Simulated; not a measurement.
Geometry optimisation, RKS PBE0-D4/def2-SVP.

Input:

```yaml
crystal:
  periodic: [false, false, false]
  atoms:
    - { symbol: Ge, position_ang: [-0.513517, -0.211568, -0.186481] }
    - { symbol: F, position_ang: [0.15295, 1.160358, 2.258295] }
    - { symbol: H, position_ang: [0.748965, -0.88883, 0.355481] }
    - { symbol: H, position_ang: [-0.341686, 1.261043, -0.574501] }
    - { symbol: F, position_ang: [-0.88103, -1.041251, -1.687171] }
    - { symbol: P, position_ang: [-2.291977, -0.495676, 1.218747] }
    - { symbol: H, position_ang: [-3.280836, -0.29877, 0.211919] }
    - { symbol: H, position_ang: [-2.298096, -1.917791, 1.130115] }
    - { symbol: H, position_ang: [-0.682972, 1.014285, 2.626297] }
basis:
  gaussian: { orbitals: def2-SVP }
hamiltonian:
  xc: pbe0
  dispersion: d4
relax:
  f_tol: 0.03
  max_steps: 50
output:
  orbitals: {}
```

Run as:

```bash
$ dft run input.yaml --threads 2 --pin off --max-ram 3072MiB --backend cpu --events-out ev --progress --plain --runs-dir out
```

Problem. Where does it end, and by what steps?

Solution. The forces met the threshold. After 6 steps the energy has fallen by 0.024 eV; H9 moved furthest, 0.19 Å.

```
step  energy less start (eV)  largest force component (eV/Å)  accepted
   0                  0.0000                           0.324       yes
   1                  0.0030                           1.356        no
   2                 -0.0167                           0.335       yes
   3                 -0.0217                           0.089       yes
   4                 -0.0077                           0.885        no
   5                 -0.0229                           0.077       yes
   6                 -0.0244                           0.006       yes
```

```xyz
9
Properties=species:S:1:pos:R:3
Ge -0.475 -0.217 -0.224
F 0.071 1.206 2.324
H 0.798 -0.874 0.319
H -0.325 1.253 -0.630
F -0.869 -1.080 -1.695
P -2.236 -0.483 1.262
H -3.265 -0.202 0.319
H -2.312 -1.900 1.142
H -0.776 0.879 2.536
```

Whether the end is a true minimum wasn't checked by a vibrational analysis.

Time of the run: 18 s on 2 threads of Intel(R) Xeon(R) Platinum 8488C (Sapphire Rapids), on a shared host, peak memory 0.24 GiB.
